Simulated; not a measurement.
Cu14+, 15 electrons, occupied as [Ne] 3s1 3p(1/2: 2, 3/2: 2) (not the ground configuration). Calculated with a radial shooting solver on a logarithmic mesh with Libxc functionals: Dirac Kohn-Sham, relativistic LDA (MacDonald-Vosko exchange, VWN5 correlation), spin-unpolarised, spherical densities, finite nucleus; Fermi nuclear charge, rms radius 3.8823 fm.

Normalised radial functions P(r) = r R(r) (large component), r in bohr:

r	1s1/2	2p1/2
0.001936	0.5969	0.0046
0.002422	0.7326	0.0066
0.00303	0.8959	0.0095
0.003791	1.0909	0.0138
0.004743	1.3211	0.0202
0.005934	1.5887	0.0297
0.007423	1.8942	0.0437
0.009287	2.2343	0.0645
0.01162	2.6002	0.0950
0.01454	2.9757	0.1393
0.01819	3.3348	0.2029
0.02275	3.6410	0.2926
0.02846	3.8479	0.4164
0.03561	3.9050	0.5823
0.04455	3.7678	0.7962
0.05574	3.4141	1.0585
0.06917	2.8837	1.3475
0.08654	2.2014	1.6589
0.1083	1.4910	1.9370
0.1355	0.8704	2.1198
0.1695	0.4226	2.1436
0.212	0.1632	1.9689
0.2652	0.0474	1.6081
0.3318	0.0097	1.1376
0.4151	0.0013	0.6747
0.5194	0.0001	0.3221
0.6498	0.0000	0.1175
0.8129	0.0000	0.0307
1.017	0.0000	0.0053
1.272	0.0000	0.0005
1.592	0.0000	0.0000
1.991	0.0000	0.0000

1s1/2: eigenvalue -9277.0 eV, 0 radial nodes, <r> = 0.0523 bohr, 90 % of the charge inside 0.0934 bohr. 2p1/2: eigenvalue -1395.4 eV, 0 radial nodes, <r> = 0.203 bohr, 90 % of the charge inside 0.332 bohr.

The run behind this took 0.08 s of wall time on one thread (processor not recorded).
